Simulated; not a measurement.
The numbers below are computed, except where a source is named.
I12+, 41 electrons, occupied as [Kr] 4d4.5 5d0.5 (fractional occupations, a model configuration). Code: a radial shooting solver on a logarithmic mesh with Libxc functionals. Model: Dirac Kohn-Sham, LDA (Slater exchange, Perdew-Wang correlation), spin-unpolarised, spherical densities, finite nucleus; open shells fill j = l - 1/2 first; Fermi nuclear charge, rms radius 4.75 fm.

Normalised radial functions P(r) = r R(r) (large component), r in bohr:

| r | 4s1/2 | 4d5/2 | 5s1/2 |
|---|---|---|---|
| 0.003256 | 0.1774 | 0.0001 | 0.0976 |
| 0.003731 | 0.1955 | 0.0001 | 0.1075 |
| 0.004274 | 0.2145 | 0.0002 | 0.1180 |
| 0.004897 | 0.2342 | 0.0003 | 0.1288 |
| 0.00561 | 0.2541 | 0.0004 | 0.1397 |
| 0.006428 | 0.2737 | 0.0006 | 0.1505 |
| 0.007364 | 0.2924 | 0.0008 | 0.1607 |
| 0.008437 | 0.3091 | 0.0012 | 0.1699 |
| 0.009666 | 0.3227 | 0.0018 | 0.1774 |
| 0.01107 | 0.3319 | 0.0027 | 0.1824 |
| 0.01269 | 0.3349 | 0.0039 | 0.1840 |
| 0.01454 | 0.3299 | 0.0057 | 0.1812 |
| 0.01665 | 0.3146 | 0.0082 | 0.1727 |
| 0.01908 | 0.2871 | 0.0118 | 0.1575 |
| 0.02186 | 0.2453 | 0.0169 | 0.1344 |
| 0.02525 | 0.1837 | 0.0245 | 0.1004 |
| 0.02892 | 0.1083 | 0.0345 | 0.0588 |
| 0.03314 | 0.0167 | 0.0482 | 0.0083 |
| 0.03796 | -0.0885 | 0.0667 | -0.0496 |
| 0.04349 | -0.2024 | 0.0913 | -0.1123 |
| 0.04983 | -0.3171 | 0.1234 | -0.1753 |
| 0.05709 | -0.4217 | 0.1644 | -0.2324 |
| 0.06541 | -0.5024 | 0.2156 | -0.2761 |
| 0.07494 | -0.5437 | 0.2775 | -0.2976 |
| 0.08585 | -0.5303 | 0.3499 | -0.2885 |
| 0.09836 | -0.4504 | 0.4306 | -0.2422 |
| 0.1127 | -0.2993 | 0.5155 | -0.1565 |
| 0.1291 | -0.0837 | 0.5973 | -0.0355 |
| 0.1479 | 0.1755 | 0.6661 | 0.1084 |
| 0.1695 | 0.4425 | 0.7088 | 0.2540 |
| 0.1942 | 0.6693 | 0.7109 | 0.3731 |
| 0.2242 | 0.8077 | 0.6530 | 0.4364 |
| 0.2569 | 0.7955 | 0.5302 | 0.4102 |
| 0.2943 | 0.6206 | 0.3371 | 0.2889 |
| 0.3372 | 0.2918 | 0.0798 | 0.0825 |
| 0.3863 | -0.1458 | -0.2239 | -0.1736 |
| 0.4426 | -0.6170 | -0.5441 | -0.4223 |
| 0.5071 | -1.0325 | -0.8427 | -0.5957 |
| 0.5809 | -1.3131 | -1.0791 | -0.6330 |
| 0.6656 | -1.4119 | -1.2195 | -0.5014 |
| 0.7625 | -1.3289 | -1.2453 | -0.2114 |
| 0.8736 | -1.1084 | -1.1593 | 0.1793 |
| 1.001 | -0.8209 | -0.9848 | 0.5792 |
| 1.147 | -0.5374 | -0.7606 | 0.8898 |
| 1.314 | -0.3082 | -0.5300 | 1.0386 |
| 1.505 | -0.1529 | -0.3297 | 1.0061 |
| 1.724 | -0.0646 | -0.1807 | 0.8300 |
| 1.991 | -0.0213 | -0.0818 | 0.5708 |
| 2.282 | -0.0060 | -0.0326 | 0.3386 |
| 2.614 | -0.0013 | -0.0108 | 0.1680 |
| 2.995 | -0.0002 | -0.0029 | 0.0685 |
| 3.431 | 0.0000 | -0.0006 | 0.0224 |
| 3.931 | 0.0000 | -0.0001 | 0.0057 |
| 4.504 | 0.0000 | 0.0000 | 0.0011 |
| 5.16 | 0.0000 | 0.0000 | 0.0002 |

4s1/2: eigenvalue -408.23 eV, 3 radial nodes at r = 0.0339, 0.135, 0.370 bohr, <r> = 0.710 bohr, 90 % of the charge inside 1.02 bohr. 4d5/2: eigenvalue -268.87 eV, 1 radial node at r = 0.350 bohr, <r> = 0.807 bohr, 90 % of the charge inside 1.19 bohr. 5s1/2 (empty): eigenvalue -186.85 eV, 4 radial nodes at r = 0.0338, 0.134, 0.353, 0.823 bohr, <r> = 1.40 bohr, 90 % of the charge inside 1.95 bohr.

Time and hardware: the run behind this took 0.14 s of wall time on one thread (processor not recorded).
